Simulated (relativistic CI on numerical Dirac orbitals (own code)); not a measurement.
# Level scheme of Pa XIII

Method of calculation: Dirac-Coulomb-Breit CI, KLI orbitals optimised for each configuration, model QED, unscaled Slater integrals (own radial code, finite nucleus).

Configurations in the expansion (outside the closed core [Kr] 4d10 4f14 5s2): 5p⁶5d¹⁰6s, 5p⁶5d¹⁰6p, 5p⁶5d¹⁰5f, 5p⁶5d¹⁰6d, 5p⁶5d⁹6s5f, 5p⁶5d¹⁰6f, 5p⁶5d⁹6s², 5p⁶5d¹⁰6g, 5p⁶5d¹⁰7s, 5p⁶5d⁹6s6p, 5p⁶5d¹⁰7p, 5p⁶5d⁹6s5g, 5p⁶5d¹⁰5g, 5p⁶5d¹⁰7d, 5p⁶5d¹⁰8s, 5p⁵5d¹⁰6s5f, 5p⁶5d⁹6s6d, 5p⁶5d¹⁰8p, 5p⁶5d¹⁰9s, 5p⁶5d⁹6s7s. Double excitations out of closed p, d and f shells are left out; levels of such configurations are missing from the list, as are those of other unlisted configurations, and high levels can miss mixing partners.

The lowest level is 5p⁶5d¹⁰6s ²S1/2, with 100 % of that term; Hund's rules for 5p⁶5d¹⁰6s give ²S with J = 1/2, in agreement.

```tsv
No.	Configuration	Term	J	E (cm⁻¹)	%	Landé g
1	5p⁶5d¹⁰6s	²S	1/2	0	100	2.002
2	5p⁶5d¹⁰6p	²P°	1/2	169863	99	0.665
3	5p⁶5d¹⁰6p	²P°	3/2	278625	99	1.333
4	5p⁶5d¹⁰5f	²F°	5/2	286259	100	0.856
5	5p⁶5d¹⁰5f	²F°	7/2	293576	100	1.142
6	5p⁶5d⁹6s²	²D	5/2	533856	94	1.199
7	5p⁶5d¹⁰6d	²D	3/2	536065	99	0.799
8	5p⁶5d¹⁰6d	²D	5/2	555534	94	1.200
9	5p⁶5d⁹6s²	²D	3/2	598444	99	0.798
10	5p⁶5d⁹6s6p	⁴P°	5/2	676566	44	1.367
11	5p⁶5d¹⁰7s	²S	1/2	691971	100	2.002
12	5p⁶5d⁹6s6p	⁴F°	7/2	693601	46	1.254
13	5p⁶5d⁹6s6p	²F°	5/2	694240	44	1.095
14	5p⁶5d⁹6s6p	²P°	3/2	698758	27	1.173
15	5p⁶5d⁹6s6p	⁴F°	3/2	740996	72	0.568
16	5p⁶5d⁹6s6p	²F°	5/2	758570	39	1.016
17	5p⁶5d⁹6s6p	²P°	3/2	759324	29	1.231
18	5p⁶5d⁹6s6p	⁴D°	1/2	761766	54	0.708
19	5p⁶5d¹⁰7p	²P°	1/2	767907	62	1.248
20	5p⁶5d⁹6s5f	⁴P°	1/2	770162	58	1.775
21	5p⁶5d⁹6s5f	⁴P°	3/2	776843	81	1.631
22	5p⁶5d⁹6s6p	⁴F°	9/2	785856	95	1.332
23	5p⁶5d⁹6s5f	⁴P°	5/2	789203	62	1.490
24	5p⁶5d⁹6s5f	²P°	1/2	791337	73	0.567
25	5p⁶5d⁹6s5f	⁴H°	13/2	793936	100	1.230
26	5p⁶5d⁹6s5f	⁴H°	11/2	794868	74	1.127
27	5p⁶5d⁹6s5f	⁴H°	9/2	798652	51	0.956
28	5p⁶5d⁹6s6p	²D°	5/2	798699	41	1.305
29	5p⁶5d⁹6s6p	²D°	3/2	798876	33	1.226
30	5p⁶5d⁹6s6p	⁴D°	7/2	799699	62	1.333
31	5p⁶5d⁹6s6p	²P°	1/2	801526	77	0.952
32	5p⁶5d⁹6s5f	²P°	3/2	801676	47	1.138
33	5p⁶5d⁹6s5f	⁴F°	7/2	803749	54	1.265
34	5p⁶5d⁹6s5f	⁴F°	5/2	805691	44	1.153
35	5p⁶5d⁹6s5f	²D°	3/2	807414	42	0.793
36	5p⁶5d⁹6s5f	⁴F°	9/2	809637	56	1.242
37	5p⁶5d⁹6s5f	²H°	11/2	811896	97	1.092
38	5p⁶5d⁹6s5f	²G°	7/2	812780	38	0.894
39	5p⁶5d⁹6s5f	²G°	9/2	816726	42	1.134
40	5p⁶5d¹⁰7p	²P°	3/2	817412	86	1.301
41	5p⁶5d⁹6s5f	²F°	5/2	817535	43	0.967
42	5p⁶5d⁹6s5f	⁴G°	11/2	818908	80	1.235
43	5p⁶5d⁹6s5f	²F°	7/2	822261	41	1.156
44	5p⁶5d⁹6s5f	²F°	7/2	829503	49	1.145
45	5p⁶5d⁹6s5f	²F°	5/2	830913	35	0.999
```

Energies count from the lowest computed level; ° marks odd parity.

The mean weight of the leading LS term, summed over parents, in these 45 levels is 66 %, and that of the leading jj configuration (from the same eigenvectors) 84 %, so jj coupling describes them better and the LS labels are nominal.

At this charge transitions that keep the count of f electrons are usually good to a few per cent. Levels and lines within the n = 5 or 6 shells can be off by up to 10 % or somewhat more, and those that change n by about 2 %, since core polarisation is missing. Levels that differ in their count of f electrons can be misplaced by several ten thousand cm⁻¹, since the correlation energy of f electrons is missing or only estimated; rates across such gaps can be off by orders of magnitude.

LS names give the leading component of a level, which can be under half, so a name can repeat, a term be missing and a line seem to break the LS rules.

The calculation behind this took 1.9 s of wall time on one thread of Intel Xeon Platinum 8559C (Emerald Rapids). The host was shared, so the time is rough.
